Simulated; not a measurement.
# A barrier at the coupled-cluster level

Start structure (Si2NH8F3, singlet), relaxed at PBE0-D4/def2-TZVP:

| atom | x (Å) | y (Å) | z (Å) |
| --- | --- | --- | --- |
| Si1 | -0.1894 | -0.1720 | -0.4121 |
| Si2 | -0.9523 | -0.9397 | 1.7006 |
| F3 | -1.1304 | -1.0922 | -1.3492 |
| F4 | 1.3443 | -0.6526 | -0.2526 |
| H5 | -0.5207 | 1.2757 | -0.3563 |
| H6 | 1.3242 | 1.1334 | -2.2284 |
| N7 | 0.5885 | 0.4470 | -2.3563 |
| H8 | 0.7918 | 0.9999 | 2.3268 |
| F9 | 1.2440 | 1.7428 | 1.9950 |
| H10 | -2.3739 | -0.5799 | 1.9687 |
| H11 | -0.7879 | -2.4005 | 1.9393 |
| H12 | -0.1770 | -0.2808 | 2.8142 |
| H13 | 0.9788 | -0.3411 | -2.8619 |
| H14 | -0.1399 | 0.8600 | -2.9278 |

The step: Si₂NH₇F₂ ([NH3][SiH]([F])([F])[SiH3]) + HF → SiNH₄F₃ ([NH3][SiH]([F])([F])[F]) + SiH₄; bonds formed: Si1–F9, Si2–H8; bonds broken: Si1–Si2, H8–F9. Basis: def2-TZVPP and def2-QZVPP; cores frozen in the correlated methods. Extrapolation: Hartree–Fock as exp(−7.88 √X), correlation as X^−2.97. Energies below are by CCSD(T) at an estimated basis limit (MP2 extrapolated from triple and quadruple zeta, plus CCSD(T) − MP2 in triple zeta).

(1) What are the electronic barrier and the energy of the step, from the start structure to the end structure? (An estimate is asked for; the value comes from the calculation.)

T1 diagnostic: at most 0.013.

Results:

(1) The calculation gives: Barrier 25.07 kcal/mol; step energy -42.06 kcal/mol (downhill); reverse barrier, their difference, 67.13 kcal/mol. Barrier and step energy count from the start structure, the reverse barrier from the end structure.

The saddle point: One imaginary mode of 825i cm⁻¹.
```
   pair  start (Å)  saddle (Å)  end (Å)
 Si1–F9       3.39        2.05     1.61
 Si2–H8       2.68        1.90     1.48
Si1–Si2       2.37        2.61     4.07
  H8–F9       0.93        1.12     5.13
```

Zero-point energy (harmonic, PBE0-D4): ZPE is 56.31 kcal/mol at the start and 55.04 kcal/mol at the saddle, so the barrier goes from 25.07 to 23.81 kcal/mol.

Labels in which every atom is bracketed show which atoms are joined, not bond orders.

For scale, one of the runs: CCSD(T)/def2-TZVPP, 320 basis functions, launched by `dft run in.yaml --threads 5 --pin off --events-out ev --progress --plain --max-ram 66560MiB --backend cuda --devices 0, --max-vram 37GiB`. The run took 21 s on 5 CPU threads of an AMD EPYC 7R13 and a share of one NVIDIA H100 (shared host), with 0.83 GiB of host memory at its peak.
